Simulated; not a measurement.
A geometry relaxed with PBE0-D3(BJ)/def2-SVP, charge 0, multiplicity 1:

```xyz
18

H      0.2340     2.6552     0.0724
Cl     4.1502     0.0063    -0.1019
C      0.4635    -1.5829    -0.0580
C     -1.9912     1.1451     0.0827
C     -0.6454    -0.7452    -0.0061
C      2.4085     0.0036    -0.0591
H      2.5149     2.1106     0.0003
C      1.8199    -1.2649    -0.0820
H      2.5182    -2.1030    -0.1238
H     -2.3335    -2.1848    -0.0069
H      0.2382    -2.6545    -0.0840
C      0.4610     1.5843     0.0353
H     -3.8870    -0.0059     0.0954
C     -2.7962    -0.0042     0.0686
C     -1.9893    -1.1511     0.0150
C      1.8179     1.2704    -0.0073
C     -0.6466     0.7433     0.0378
H     -2.3370     2.1778     0.1216
```

Task: Write the SMILES of this molecule.

Result: `Clc1ccc2cccc-2cc1`
